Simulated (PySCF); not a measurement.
Input for PySCF:
```python
from pyscf import gto, scf, mcscf
import numpy

mol = gto.Mole()
mol.atom = '''
    C    -1.18326895   -0.07157366   -0.02927415
    Si    0.56054384    0.03390622    0.01386789
    H    -1.81526288    0.79882736   -0.07936603
    H    -2.44143679   -2.32838764    0.02229383
    H     1.45861856   -1.11309312    0.08164190
    H     1.31614981    1.28093351   -0.01299394
'''
mol.basis = '6-31g*'
mol.verbose = 4
mol.build()

mf = scf.RHF(mol)
mf.kernel()
mc = mcscf.CASSCF(mf, 2, 2)
mc.fix_spin_(ss=0.0)
mc.kernel()
occ = numpy.linalg.eigvalsh(mc.fcisolver.make_rdm1(mc.ci, mc.ncas, mc.nelecas))[::-1]
ss = mc.fcisolver.spin_square(mc.ci, mc.ncas, mc.nelecas)[0]
print('natural occupations', occ.round(4), ' <S^2>', round(ss, 4))
```

The molecule is silene, CH₂=SiH₂, with one C–H bond (atoms 1 and 4) stretched to about 2.4 times its normal length. The SCF reference is closed-shell RHF, which describes such a half-broken bond poorly, so its charges, dipole moment and orbital energies aren't those of silene at equilibrium.

**Question.** What does this run give for the SCF-reference HOMO energy, number of basis functions, SCF-reference Mulliken (on the basis functions themselves) charges in atom order, SCF-reference dipole moment, total energy?

**Answer.** 
```
Quantity                                                                                                                              Value
--------------------------------------------------------------------------------  ---------------------------------------------------------
SCF-reference HOMO energy                                                                                                          -8.63 eV
number of basis functions                                                                                                                40
SCF-reference Mulliken (on the basis functions themselves) charges in atom order  C1 -0.46, Si2 0.49, H3 0.22, H4 -0.08, H5 -0.09, H6 -0.09
SCF-reference dipole moment                                                                                                          2.85 D
total energy                                                                                                                   -328.8894 Eh
```
